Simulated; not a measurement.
One change: `C1[SiH2][SiH2]S1` becomes `C1[SiH2][SiH2][Te]1`.

PBE0-D4/def2-TZVP geometries, multiplicity 1.

Elements past krypton have def2 core potentials.

```csv
property,`C1[SiH2][SiH2]S1`
HOMO energy (PBE0/def2-TZVPP) / eV,-6.88
HOMO–LUMO gap (PBE/def2-TZVPP) / eV,4.28
HOMO energy (ωB97M-V/def2-TZVPP) / eV,-9.01
HOMO–LUMO gap (ωB97M-V/def2-TZVPP) / eV,10.10
LUMO energy (ωB97M-V/def2-TZVPP) / eV,1.09
LUMO energy (PBE0/def2-TZVPP) / eV,-0.59
```

(1) What does the change do to each property? (Estimate.)

Answers

(1) The calculation gave: 
```csv
property,`C1[SiH2][SiH2][Te]1`,shift
HOMO energy (PBE0/def2-TZVPP) / eV,-6.21,0.67
HOMO–LUMO gap (PBE/def2-TZVPP) / eV,3.15,-1.13
HOMO energy (ωB97M-V/def2-TZVPP) / eV,-8.26,0.75
HOMO–LUMO gap (ωB97M-V/def2-TZVPP) / eV,8.68,-1.42
LUMO energy (ωB97M-V/def2-TZVPP) / eV,0.43,-0.66
LUMO energy (PBE0/def2-TZVPP) / eV,-1.28,-0.69
```

With PBE0 the HOMO rises by 0.67 eV and the LUMO falls by 0.69 eV, so the gap narrows by about 1.36 eV. PBE moves the HOMO by 0.51 eV and ωB97M-V by 0.75 eV.

Spin–orbit coupling is left out; it splits and shifts lone-pair levels of the heavy atoms by tenths of an eV.

Positive LUMOs are unbound, so they and the gaps depend on the basis.

Wall-clock times of runs on species here (10 atoms): PBE0-D4/def2-TZVPP single point (2 runs), 2 to 3.1 s each on 2 to 4 threads; PBE0-D4/def2-TZVP vibrational analysis, 79 s on 2 threads. They ran on AMD EPYC 9B45 or Arm Neoverse V2. The hosts were shared with other jobs. The program was a development build.
